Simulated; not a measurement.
`[F][Ga]([F])[Cl]` + `C[SeH]` → `C[Se][Ga]([F])[F]` + HCl at 500 K and 1 bar (ligand exchange at a Ga–Cl bond).

Computed with an electronic-structure code on PBE0-D4/def2-TZVP structures; ΔE is electronic, products minus reactants. CCSD(T)/CBS adds triple-zeta CCSD(T) − MP2 to the extrapolated MP2 energy (def2 sets, frozen cores). This one scheme is used for every species. For Ga, Se outer-core shells are correlated without core-valence functions, which leaves a few kJ/mol of doubt a bond. Scalar relativity is left out up to krypton. Each species was taken in one conformer, which may not be the lowest.

```csv
species,CCSD(T)/CBS energy (Eh),H − E (kJ/mol),S (J/(mol·K))
`[F][Ga]([F])[Cl]`,-2583.43598,45.2,350.6
`C[SeH]`,-2441.15625,142.1,299.3
`C[Se][Ga]([F])[F]`,-4564.21286,158.2,458.1
HCl,-460.38127,32.5,201.9
```

H − E and S are ideal-gas, rigid-rotor, harmonic terms from PBE0-D4/def2-TZVP, for one conformer and one mirror image of each species. 1 Eh = 2625.50 kJ/mol, R = 8.31446 J/(mol·K).

Question: By hand: ΔE, ΔH, ΔS and ΔG.

Answer: ΔE = (-4564.21286) + (-460.38127) − (-2583.43598) − (-2441.15625) = -0.00190 Eh = -5.0 kJ/mol. Δ(H − E) = 158.2 + 32.5 − 45.2 − 142.1 = 3.4, so ΔH = -1.6 kJ/mol. ΔS = 458.1 + 201.9 − 350.6 − 299.3 = 10.1 J/(mol·K). ΔG = -1.6 − 500 × (10.1)/1000 = -6.7 kJ/mol.

Question: By hand: the equilibrium constant, and the temperature at which ΔG would vanish if ΔH and ΔS stayed fixed.

Answer: log₁₀ K = −ΔG/(RT ln 10) = 0.7. ΔH and −TΔS have one sign here, so there is no such temperature.

TΔS isn't small against ΔH here. A doubt of 5 kJ/mol in ΔE shifts log₁₀ K by 0.5 here. Other conformers and mirror images would add mixing entropy, several J/(mol·K) or more a flexible species. Modes under 60 cm⁻¹, often nearly free rotors, make the harmonic entropy too high. These are equilibria of isolated gas molecules and say nothing of rates. Largest T1 diagnostic: 0.014 (customary marks: 0.02 for closed shells, 0.045 for open ones).

ΔS is within the doubt of such terms, so its sign, and with it that verdict, could turn.

Wall times of runs on species here (2 to 8 atoms): PBE0-D4/def2-TZVP relaxation (4 runs), 0.65 to 43 s each; PBE0-D4/def2-TZVP vibrational analysis (4 runs), 1.5 s to 3 min each. They ran on 2 to 4 threads of AMD EPYC 7R13 or Arm Neoverse V1 (where recorded). Some hosts were shared with other jobs. The program was a development build.
